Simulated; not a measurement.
C2H3NSi, SMILES `C[Si]C#N` (lower singlet) (charge 0, multiplicity 1). This singlet lies 1.24 eV below the relaxed triplet at the level frozen-core fic-MRCISD+Q@CASSCF(6e,6o)/cc-pVTZ.

Cartesian coordinates (Å):
```xyz
7

C     -0.9902     0.2212     0.2000
Si     0.2770    -0.7355     1.2307
C      1.7292    -0.4343     0.0629
N      2.6887    -0.3158    -0.5732
H     -1.9769     0.2172     0.6626
H     -0.6636     1.2577     0.0614
H     -1.0642    -0.2104    -0.8044
```
Charge 0, spin multiplicity 1.

The restricted HF start is unstable towards unrestricted orbitals.

### Question
Give the natural occupations of the active orbitals, the CASSCF energy and the corrected energy for frozen-core SC-NEVPT2@CASSCF(6e,6o)/cc-pVTZ // B3LYP-D3(BJ)/def2-TZVP.

### Answer

```json
{
 "natural_occupations": "1.98, 1.94, 1.94, 0.06, 0.06, 0.02",
 "CASSCF energy": "-420.9942 Ha",
 "corrected_energy": "-421.4582 Ha"
}
```
